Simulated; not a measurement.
All-electron atom: Md49+ in [Kr] 4d10 4f6 (the NIST ground configuration).

Calculated with a radial shooting solver on a logarithmic mesh with Libxc functionals: Dirac Kohn-Sham, PBE, spin-unpolarised, spherical densities, point nucleus; open shells are shared between the two j in proportion to 2j + 1.

Energy parts (eV):
| part | energy |
|---|---|
| total | -933189.69 |
| kinetic | 1231666.06 |
| electron-nucleus | -2366639.57 |
| Hartree | 214821.21 |
| exchange-correlation | -13037.39 |

Orbitals (lengths in bohr, moments of r in powers of bohr; r(90%) holds 90 % of the orbital's charge):
orbital     occ.  eigenvalue (eV)      <r^2>       <r^4>  r(90%)      <r>
1s1/2          2        -148490.7  0.0001976   1.160e-07  0.0221  0.01177
2s1/2          2        -30563.53   0.002866  0.00001495  0.0775  0.04851
2p1/2          2        -29612.77   0.001931   8.301e-06  0.0665  0.03874
2p3/2          4        -23438.82   0.003086  0.00001877  0.0819  0.05029
3s1/2          2        -9548.476    0.01850   0.0005214   0.187   0.1266
3p1/2          2        -9124.621    0.01646   0.0004344   0.180   0.1183
3p3/2          4        -7651.318    0.02230   0.0007750   0.207   0.1384
3d3/2          4        -7021.230    0.01650   0.0004754   0.184   0.1187
3d5/2          6        -6740.183    0.01802   0.0005561   0.192   0.1244
4s1/2          2        -3996.363    0.07885    0.008766   0.377   0.2641
4p1/2          2        -3802.644    0.07703    0.008536   0.375   0.2600
4p3/2          4        -3356.269    0.09750     0.01350   0.420   0.2932
4d3/2          4        -3064.633    0.09147     0.01239   0.414   0.2823
4d5/2          6        -2981.375    0.09706     0.01388   0.425   0.2911
4f5/2    2.57143        -2618.071    0.07995     0.01017   0.397   0.2651
4f7/2    3.42857        -2592.594    0.08219     0.01069   0.401   0.2690

The highest occupied level is 4f7/2 at -2592.6 eV. For comparison, the ionisation energy in NIST's Atomic Spectra Database is 2580 eV (theoretical). In exact Kohn-Sham theory the highest level is minus the ionisation energy, but local and semilocal functionals leave it too shallow, through self-interaction and a potential that decays too fast; potentials with the right tail come closer. Summed over all electrons, <r^2> = 2.493 bohr^2, which gives a Langevin (diamagnetic) susceptibility term of -1.97 x 10^-6 cm^3/mol.

Beside tabulated values, note that spin-unpolarised runs miss the spin-polarisation part of the exchange energy of open shells.

Cost: the calculation behind this took 0.13 s of wall time on one thread (processor not recorded).
